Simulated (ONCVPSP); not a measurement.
**beryllium (Be) ONCV: all-electron and pseudo phase curves**

- Element: beryllium
- Generator: ONCVPSP 4.0.1
- Type: optimised norm-conserving Vanderbilt (ONCV)
- Functional: PBE
- Relativity: non-relativistic
- Frozen core: [He]
- Valence charge: 2
- Reference configuration: 2s2
- Partial waves: 2s: rc 1.65 bohr, ncon 4, nbas 8, qcut 3.1 1/bohr, 1 projector; p scattering state at 0.27 Ha: rc 1.40 bohr, ncon 4, nbas 8, qcut 6.7 1/bohr, 2 projectors, debl 0.3 Ha; d scattering state at 0.06 Ha: rc 1.65 bohr, ncon 3, nbas 7, qcut 5.9 1/bohr, 2 projectors, debl 3.2 Ha
- Local potential: polynomial inside 1.30 bohr (lpopt 5, dvloc0 0 Ha)
- Core correction: none

The phase is arctan(r·R′/R) of the radial function R(r), unwrapped; energies in Ha, scanned from -2 to 5 Ha. A pole is an energy at which the radial function vanishes at the test radius. The pseudo phase is shifted by a multiple of π to meet the all-electron one at the reference energy, and phase errors are pseudo minus all-electron; the curves can meet again beyond the range given. Levels narrower than the energy grid can be missing from the lists of poles.

```csv
channel,radius (bohr),reference energy (Ha),"poles, all-electron","poles, pseudo",unbroken range about the reference energy with phases within 0.05 rad,phase error 1 Ha above the reference energy (rad)
s,1.68,-0.21,2.23,1.83,below 1.7,-0.018
p,1.42,0.27,2.43,2.43,the whole range,+0.000
d,1.68,0.06,4.39,4.39,the whole range,+0.000
```

Phases in the p channel:

```csv
E (Ha),all-electron,pseudo
-1.98,1.003,1.003
-1.80,0.961,0.961
-1.62,0.910,0.910
-1.44,0.849,0.849
-1.26,0.773,0.773
-1.08,0.680,0.680
-0.90,0.562,0.562
-0.72,0.413,0.413
-0.54,0.229,0.229
-0.36,0.011,0.011
-0.18,-0.228,-0.228
0.00,-0.462,-0.462
0.18,-0.671,-0.671
0.36,-0.846,-0.846
0.54,-0.986,-0.986
0.72,-1.097,-1.097
0.90,-1.187,-1.187
1.08,-1.261,-1.261
1.26,-1.322,-1.322
1.44,-1.373,-1.373
1.62,-1.418,-1.418
1.80,-1.458,-1.458
1.98,-1.493,-1.493
2.16,-1.525,-1.525
2.34,-1.556,-1.556
2.52,-1.584,-1.584
2.70,-1.612,-1.612
2.88,-1.640,-1.640
3.06,-1.668,-1.668
3.24,-1.697,-1.697
3.42,-1.727,-1.727
3.60,-1.760,-1.760
3.78,-1.796,-1.796
3.96,-1.837,-1.836
4.14,-1.885,-1.883
4.32,-1.941,-1.940
4.50,-2.011,-2.009
4.68,-2.100,-2.097
4.86,-2.217,-2.211
```

The ONCVPSP run behind this took 2.8 s of wall time on one thread (processor not recorded).
